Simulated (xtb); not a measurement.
C6H5, charge +1, singlet, at a GFN2-xTB geometry (a state made from the parent by changing its charge). Base run: GFN1-xTB in xtb.

Geometry (Å):
```xyz
11

C     -1.2063     0.3069     0.0177
C     -0.4704     1.4013     0.0095
C      0.8947     1.0145    -0.0105
C      1.2518    -0.3184    -0.0184
C      0.3012    -1.3187    -0.0070
C     -1.0827    -1.0061     0.0132
H     -0.7700     2.4351     0.0159
H      1.6219     1.8148    -0.0192
H      2.3009    -0.5853    -0.0337
H      0.5576    -2.3692    -0.0128
H     -1.8399    -1.7711     0.0223
```
Charge +1, spin multiplicity 1.
All else is at xtb's defaults.
Base energy -14.78203 Eh.

The base run was repeated with changes; each row names its change, and settings that it needs were set with it.

| change | ΔE vs base (eV) | SCF cycles |
|---|---|---|
| base | 0.00 | 10 |
| charge = 2; multiplicity = 2 | 21.56 | 14 |
| charge = 2; multiplicity = 4 | 24.46 | 9 |
| charge = 0; multiplicity = 2 | -12.46 | 8 |
| charge = 1; multiplicity = 5 | 7.35 | 9 |
| charge = 1; multiplicity = 3 | 2.66 | 14 |
| charge = 3; multiplicity = 1 | 49.78 | 19 |

All states are at the same geometry, so the differences are vertical. In GFN-xTB differences between charges lack an empirical shift and aren't ionisation energies, and spin states lack spin polarisation.
